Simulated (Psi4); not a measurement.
Approach curve of the dimer C2H2 ··· F2 (SMILES C#C and FF). Monomers: optimised at B3LYP-D3(BJ) (def2-TZVP), held rigid. Orientation: lowest of the rigid-body minima from ten starts at GFN2-xTB. The monomers approach along the line of their centres of mass (distance R); nothing else relaxes.

Levels of theory: PBE/def2-TZVP, counterpoise-corrected (Psi4); PBE-D3(BJ)/def2-TZVP, counterpoise-corrected (Psi4); B3LYP-D3(BJ)/def2-TZVP, counterpoise-corrected (Psi4); SAPT0/jun-cc-pVDZ, frozen core (Psi4).

Interaction energies in kJ/mol; the last columns give the difference from SAPT0:

```
R / Å  PBE/def2-TZVP  PBE-D3(BJ)/def2-TZVP  B3LYP-D3(BJ)/def2-TZVP  SAPT0/jun-cc-pVDZ  PBE/def2-TZVP − SAPT0/jun-cc-pVDZ  PBE-D3(BJ)/def2-TZVP − SAPT0/jun-cc-pVDZ  B3LYP-D3(BJ)/def2-TZVP − SAPT0/jun-cc-pVDZ
-----  -------------  --------------------  ----------------------  -----------------  ---------------------------------  ----------------------------------------  ------------------------------------------
2.58           26.00                 23.14                   25.07              27.83                              -1.82                                     -4.69                                       -2.76
2.84            9.54                  7.06                    8.24              10.30                              -0.76                                     -3.24                                       -2.06
3.04            4.01                  1.86                    2.90               4.51                              -0.50                                     -2.65                                       -1.62
3.21            1.67                 -0.19                    0.82               2.06                              -0.39                                     -2.26                                       -1.24
3.45            0.21                 -1.27                   -0.26               0.47                              -0.27                                     -1.75                                       -0.74
3.62           -0.18                 -1.42                   -0.44               0.00                              -0.19                                     -1.42                                       -0.44
3.88           -0.34                 -1.26                   -0.40              -0.26                              -0.08                                     -1.00                                       -0.13
4.21           -0.26                 -0.88                   -0.24              -0.29                               0.03                                     -0.60                                        0.05
4.68           -0.08                 -0.43                   -0.11              -0.19                               0.11                                     -0.24                                        0.08
5.44            0.05                 -0.10                   -0.06              -0.07                               0.12                                     -0.03                                        0.01
6.44            0.04                 -0.01                   -0.02              -0.02                               0.06                                      0.00                                       -0.01
7.67            0.02                  0.00                    0.00               0.00                               0.02                                      0.00                                        0.00
```

PBE/def2-TZVP is furthest from SAPT0/jun-cc-pVDZ at 2.58 (-1.82 kJ/mol, below); its mean absolute difference over the points is 0.36 kJ/mol.

PBE-D3(BJ)/def2-TZVP is furthest from SAPT0/jun-cc-pVDZ at 2.58 (-4.69 kJ/mol, below); its mean absolute difference over the points is 1.49 kJ/mol.

B3LYP-D3(BJ)/def2-TZVP is furthest from SAPT0/jun-cc-pVDZ at 2.58 (-2.76 kJ/mol, below); its mean absolute difference over the points is 0.76 kJ/mol.
